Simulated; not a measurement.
Values are calculated unless marked as measured or tabulated.
All-electron atom: Np VII in [Rn] 7s1 (not the ground configuration).

Code: a radial shooting solver on a logarithmic mesh with Libxc functionals. Model: non-relativistic Kohn-Sham, PBE, spin-polarised, spherical densities, point nucleus; open shells are filled with parallel spins first (spin-orbit coupling, left out, can overturn this in heavy ions); relativity is left out, which matters for an element this heavy.

Energy parts (eV):
total: -716380.06
kinetic: 716242.66
electron-nucleus: -1691566.88
Hartree: 270895.73
exchange-correlation: -11951.57

Orbitals (lengths in bohr, moments of r in powers of bohr):
orbital  occ.  eigenvalue (eV)       <r^4>   <1/r>      <r>
1s up       1        -102827.7   3.138e-07   92.44  0.01626
1s down     1        -102827.6   3.138e-07   92.44  0.01626
2s up       1        -17947.01  0.00004904   21.93  0.06802
2s down     1        -17947.00  0.00004904   21.93  0.06802
2p up       3        -17372.38  0.00003038   21.97  0.05735
2p down     3        -17372.37  0.00003038   21.97  0.05735
3s up       1        -4606.956    0.001572   8.642   0.1692
3s down     1        -4606.944    0.001572   8.642   0.1692
3p up       3        -4325.509    0.001362   8.607   0.1604
3p down     3        -4325.497    0.001362   8.607   0.1604
3d up       5        -3799.768   0.0008679   8.559   0.1390
3d down     5        -3799.757   0.0008679   8.559   0.1390
4s up       1        -1235.787     0.03018   3.922   0.3604
4s down     1        -1235.767     0.03018   3.922   0.3604
4p up       3        -1105.461     0.03097   3.846   0.3596
4p down     3        -1105.441     0.03097   3.846   0.3596
4d up       5        -862.4463     0.03204   3.697   0.3554
4d down     5        -862.4255     0.03204   3.697   0.3554
4f up       7        -525.7631     0.03226   3.465   0.3412
4f down     7        -525.7428     0.03226   3.465   0.3412
5s up       1        -338.3961      0.5070   1.841   0.7364
5s down     1        -338.3501      0.5068   1.841   0.7364
5p up       3        -287.1581      0.6041   1.756   0.7650
5p down     3        -287.1079      0.6038   1.756   0.7649
5d up       5        -196.9699      0.9279   1.571   0.8390
5d down     5        -196.9053      0.9269   1.571   0.8389
6s up       1        -108.0088       8.609  0.8666    1.504
6s down     1        -107.8013       8.533  0.8679    1.502
6p up       3         -90.9974       11.77  0.8002    1.621
6p down     3         -90.7417       11.60  0.8023    1.616
7s up       1         -48.8474       106.4  0.4536    2.846
7s down     0         -47.8147       102.3  0.4581    2.820

The highest occupied level is 7s up at -48.847 eV. Summed over all electrons, <r^2> = 49.50 bohr^2, which gives a Langevin (diamagnetic) susceptibility term of -39.2 x 10^-6 cm^3/mol.

The run behind this took 0.25 s (wall time) on one thread (processor not recorded).
